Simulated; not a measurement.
# Ligand exchange: Sn(CH3)(NH2) + GaH2(NH2) → Sn(NH2)2 + GaH2(CH3)

Gas-phase species: Sn(CH3)(NH2), singlet; GaH2(NH2), singlet; Sn(NH2)2, singlet; GaH2(CH3), singlet. The partners trade CH3 for NH2: Sn–CH3 and Ga–NH2 bonds give way to Sn–NH2 and Ga–CH3.

Shapes, held fixed at every level: PBE0-D4/def2-TZVP. Flexible molecules stand in one conformer, not always the lowest. Programs: an electronic-structure code. Electronic energies: no zero-point or thermal term.

| level | kind | ΔE (kJ/mol) | less CCSD(T)/def2-TZVPP | core time (sum over the molecules) |
| --- | --- | --- | --- | --- |
| SPW92/def2-TZVPP | LDA | +9.4 | -1.3 | 6.9 s |
| PBE-D4/def2-TZVPP | GGA | +6.4 | -4.3 | 13 s |
| r2SCAN-D4/def2-TZVPP | meta-GGA | +5.8 | -4.9 | 24 s |
| r2SCAN0-D4/def2-TZVPP | global hybrid | +5.7 | -5.0 | 24 s |
| wB97X-V/def2-TZVPP | range-separated hybrid | +4.2 | -6.5 | 40 s |
| B2PLYP/def2-TZVPP | double hybrid | +6.8 | -3.9 | 26 s |
| CCSD(T)/def2-SVP | coupled cluster or CI | +22.5 | +11.8 | – |
| CCSD(T)/def2-TZVPP | coupled cluster or CI | +10.7 | 0.0 | – |

The highest level, CCSD(T)/def2-TZVPP, gives ΔE = +10.7 kJ/mol; the levels span +4.2 to +22.5. The column of differences is taken from that level and isn't an error. No measured value is set beside it here. For atoms past krypton def2 sets carry core potentials with scalar relativity. Relativity is left out for Ga. Outer-core shells of Ga, Sn are correlated, in sets that cover them unevenly. Core time is wall time times threads, on shared x86 and Arm servers, and rough.

Cost: 35 timed runs behind this (inputs of 6 to 8 atoms) took 0.25 to 75 s of wall time each (median 2.4 s), on 2 to 4 threads of AMD EPYC 9R45 or Arm Neoverse V1 (where recorded). Among them: PBE-D4/def2-TZVPP single point (4 runs), 0.4 to 1.9 s each; PBE0-D4/def2-TZVP vibrational analysis (3 runs), 11 to 75 s each. The times give a sense of scale, and aren't a controlled comparison. Some hosts were shared, so the times are rough. The program was a development build.
